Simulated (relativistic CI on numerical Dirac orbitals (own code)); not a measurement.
# Np: computed level list

These numbers are calculated, not measured: Dirac-Coulomb-Breit CI, KLI orbitals optimised for each configuration, QED by a radiative potential, valence Slater integrals scaled by 0.85, configuration energies shifted to the measured levels that pair with them (semi-empirical) (own radial code, finite nucleus).

CI space (outside the closed core [Rn]): 5f4 6d 7s2, 5f4 7s2 7p, 5f5 7s2, 5f3 6d2 7s2, 5f5 7s 7p, 5f4 7s2 6f, 5f2 6d3 7s2, 5f4 7s2 8p, 5f4 7s2 8s, 5f4 7s2 9s, 5f4 7s2 9p, 5f3 7s2 8s2. Levels of other configurations are missing.

```tsv
No.	Configuration	Term	J	E (cm⁻¹)	%	jj configuration (%)
1	5f4(5I) 6d	6L	11/2	0.0	80	5f5/2^4 6d3/2 (50)
2	5f4(5I) 6d	6K	9/2	3083.0	78	5f5/2^4 6d3/2 (45)
3	5f4(5I) 6d	6L	13/2	3195.4	87	5f5/2^3 5f7/2 6d3/2 (52)
4	5f4(5I) 6d	6I	7/2	5017.1	66	5f5/2^4 6d3/2 (44)
5	5f4(5I) 6d	6K	11/2	5850.8	84	5f5/2^3 5f7/2 6d3/2 (46)
6	5f4(5I) 6d	6L	15/2	6425.0	90	5f5/2^2 5f7/2^2 6d3/2 (35)
7	5f4(5I) 6d	4G	5/2	6814.6	37	5f5/2^4 6d3/2 (50)
8	5f4(5I) 6d	6G	3/2	7159.2	79	5f5/2^4 6d5/2 (50)
9	5f4(5I) 6d	6I	9/2	7658.9	80	5f5/2^3 5f7/2 6d3/2 (39)
10	5f4(5I) 6d	4H	7/2	8146.8	30	5f5/2^4 6d5/2 (44)
11	5f4(5I) 6d	6H	5/2	8294.5	59	5f5/2^4 6d5/2 (42)
12	5f4(5I) 6d	6K	13/2	8359.6	70	5f5/2^2 5f7/2^2 6d3/2 (26)
```

Energies count from the lowest computed level. Percentages are summed over parent terms; the parents shown are those of the largest component, closed shells are left out there. Filled j subshells are mostly left out of the jj labels. The list stops below the first level whose count of f electrons has no measured partner.

The mean weight of the leading LS term, summed over parents, in these 12 levels is 70 %, and that of the leading jj configuration (from the same eigenvectors) 44 %, so LS coupling describes them better.

Configurations whose levels could be paired with our table of measured levels were shifted onto them, all but the ground configuration, by the median error of their levels; single terms can still be off by 1,000 to 2,000 cm⁻¹ or more, and rates follow the energies as ν³ (E1, M1) or ν⁵ (E2). The others borrow a shift and can be off by several thousand cm⁻¹ or more. The fine structure of a lone outer electron comes out too small, for d and f at times inverted, and misplaced configurations move strength between like terms. 15 of the 31 excited levels that our extract of the measured tables holds in this range could be paired (the sources list more); they are missed by 729 cm⁻¹ on average and 1566 at most, after the shifts were fitted to these levels, and levels without a partner can miss by more. Some levels of the ground configuration have no partner and can miss by 10 % or more.

Landé's interval rule says that E(J) − E(J−1) = AJ with one A. For the ground term the intervals give A = 491.6, 430.6 cm⁻¹ for J = 13/2, 15/2; the multiplet is regular.

LS names give the leading component of a level, which can be under half, so a name can repeat, a term be missing and a line seem to break the LS rules.

Timing: the run behind this took 18 s of wall time on one thread (processor not recorded).
